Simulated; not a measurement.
Consider the redistribution: `C[NH][Al]([OH])[F]` + `[F][Zr]([SH])([SH])[SH]` → `C[NH][Al]([OH])[SH]` + `[F][Zr]([F])([SH])[SH]`.

Calculated with an electronic-structure code (gas phase, PBE0-D4/def2-TZVP geometries, no zero-point term in ΔE). CCSD(T)/CBS is the MP2 limit (def2-TZVPP, def2-QZVPP) plus CCSD(T) − MP2 in def2-TZVPP, frozen cores. DFT in def2-TZVPP. def2 core potentials past Kr. For Zr outer-core shells are correlated without core-valence functions, which leaves a few kJ/mol of doubt a bond. Each species was taken in one conformer, which may not be the lowest.

| level | ΔE (kcal/mol) |
| --- | --- |
| r2SCAN-D4 | -2.2 |
| ωB97X-V | -4.2 |
| HF/CBS(def2) | -2.0 |
| CCSD/CBS(def2) | -0.7 |

(1) What does CCSD(T)/CBS give? (Best estimate.)

Largest T1 diagnostic among the species: 0.018.

Results:

(1) The calculation gave: -0.1 kcal/mol. The listed levels differ from it by -2.1, -4.1, -1.9, -0.6 kcal/mol.

In def2-TZVPP, CCSD(T) changes the Hartree–Fock value by +2.2 kcal/mol (the triples alone add +0.5 kcal/mol) and MP2 changes it by +3.7 kcal/mol.

CCSD(T)/CBS has its own doubt, a few kJ/mol and more with outer-core shells, so smaller differences from it don't rank the levels.

Wall times of runs on species here (7 to 11 atoms): PBE0-D4/def2-TZVPP single point (4 runs), 2.4 to 5.5 s each; CCSD(T)/def2-TZVPP single point (4 runs), 86 s to 5.5 min each. They ran on 4 threads of various Arm Neoverse and Intel Xeon processors. The hosts were shared, so the times are rough. The program was a development build.
